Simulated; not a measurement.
Reactions of C2H9AlN2, SMILES `C[CH2][Al]([NH2])[NH2]`.

Gas-phase electronic energies from the program, PBE0-D4/def2-TZVP geometries. CCSD(T)/CBS is the MP2 limit (def2-TZVPP, def2-QZVPP) plus CCSD(T) − MP2 in def2-TZVPP, frozen cores. This one scheme is used for every species. Triplets are unrestricted, without spin–orbit coupling. One conformer a species, not always the lowest.

Q: Order these by ΔE at CCSD(T)/CBS, lowest first. (An estimate is asked.)
A. `C[CH2][Al]([NH2])[NH2]` + `C[Si](O)(O)F` → `CO[Si](C)(O)F` + `[CH3][Al]([NH2])[NH2]`
B. `C[CH2][Al]([NH2])[NH2]` + HCl → `[NH2][Al]([NH2])[Cl]` + `CC`
C. `C[CH2][Al]([NH2])[NH2]` + H–F → `C[CH2][Al]([NH2])[F]` + NH₃
D. `C[CH2][Al]([NH2])[NH2]` + H₂S → `[NH2][Al]([NH2])[SH]` + `CC`
E. `C[CH2][Al]([NH2])[NH2]` → `[CH2]` (triplet) + `[CH3][Al]([NH2])[NH2]`
F. `C[CH2][Al]([NH2])[NH2]` → `CN[CH2][AlH][NH2]`
G. `C[CH2][Al]([NH2])[NH2]` + `C=CC` → `C=CCCC` + `[NH2][AlH][NH2]`
H. `C[CH2][Al]([NH2])[NH2]` + NH₃ → `[NH2][Al]([NH2])[NH2]` + `CC`

A: B (-1.90 eV), D (-1.30 eV), C (-1.09 eV), H (-0.97 eV), G (+0.25 eV), A (+0.40 eV), F (+2.06 eV), E (+4.32 eV).

Largest T1 diagnostic: 0.011, for `[CH2]` (triplet).

Wall times of runs on species here: PBE0-D4/def2-TZVP vibrational analysis (15 runs), 1.2 s to 2.7 min each. They ran on 2 to 4 threads of various AMD EPYC, Arm Neoverse and Intel Xeon processors (where recorded), plus one NVIDIA H100 GPU for one of the runs. Some shared hosts and GPUs; development build.
